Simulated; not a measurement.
The numbers below are computed, except where a source is named.
All-electron atom: the lawrencium ion Lr38+ in [Kr] 4d10 4f14 5s2 5p3.

Level of theory: non-relativistic Kohn-Sham, LB94 model potential, spin-polarised, spherical densities, point nucleus; open shells are filled with parallel spins first (spin-orbit coupling, left out, can overturn this in heavy ions); relativity is left out, which matters for an element this heavy (a radial shooting solver on a logarithmic mesh with Libxc functionals).

Energy parts (Ry):
kinetic: 65782.1440
electron-nucleus: -149605.3347
Hartree: 19051.5946
(The LB94 potential has no energy functional, so no total or exchange-correlation energy is given.)

Orbitals (lengths in bohr, moments of r in powers of bohr):
| orbital | occ. | eigenvalue (Ry) | <1/r> |
|---|---|---|---|
| 1s up | 1 | -9450.405 | 102.5 |
| 1s down | 1 | -9450.400 | 102.5 |
| 2s up | 1 | -1756.487 | 24.43 |
| 2s down | 1 | -1756.440 | 24.43 |
| 2p up | 3 | -1709.594 | 24.50 |
| 2p down | 3 | -1709.510 | 24.50 |
| 3s up | 1 | -527.9474 | 9.741 |
| 3s down | 1 | -527.8923 | 9.741 |
| 3p up | 3 | -504.3111 | 9.719 |
| 3p down | 3 | -504.2475 | 9.718 |
| 3d up | 5 | -460.0886 | 9.685 |
| 3d down | 5 | -460.0373 | 9.685 |
| 4s up | 1 | -205.7241 | 4.556 |
| 4s down | 1 | -205.7150 | 4.551 |
| 4p up | 3 | -194.2823 | 4.495 |
| 4p down | 3 | -194.2732 | 4.490 |
| 4d up | 5 | -172.8752 | 4.378 |
| 4d down | 5 | -172.8710 | 4.373 |
| 4f up | 7 | -143.0927 | 4.204 |
| 4f down | 7 | -143.0798 | 4.201 |
| 5s up | 1 | -106.5440 | 2.456 |
| 5s down | 1 | -106.4474 | 2.472 |
| 5p up | 3 | -101.2992 | 2.405 |
| 5p down | 0 | -101.1883 | 2.421 |
| 5d up | 0 | -91.73764 | 2.304 |
| 5d down | 0 | -91.60970 | 2.321 |
| 6s up | 0 | -66.18688 | 1.560 |
| 6s down | 0 | -65.94064 | 1.554 |

The highest occupied level is 5p up at -1378.2 eV. The electron density at the nucleus is 7.924e+05 e/bohr^3. The spin density at the nucleus is -6.70 e/bohr^3 (1s -3.33, 2s 3.11, 3s 2.14, 4s 6.44, 5s -15.07). The density falls to 0.001 e/bohr^3 at r = 1.28 bohr. For comparison, the ionisation energy in NIST's Atomic Spectra Database is 1410 eV (theoretical). In exact Kohn-Sham theory the highest level is minus the ionisation energy, but local and semilocal functionals leave it too shallow, through self-interaction and a potential that decays too fast; potentials with the right tail come closer. Summed over all electrons, <r^2> = 5.343 bohr^2, which gives a Langevin (diamagnetic) susceptibility term of -4.23 x 10^-6 cm^3/mol.

Cost: the calculation behind this took 0.31 s of wall time on one thread (processor not recorded).
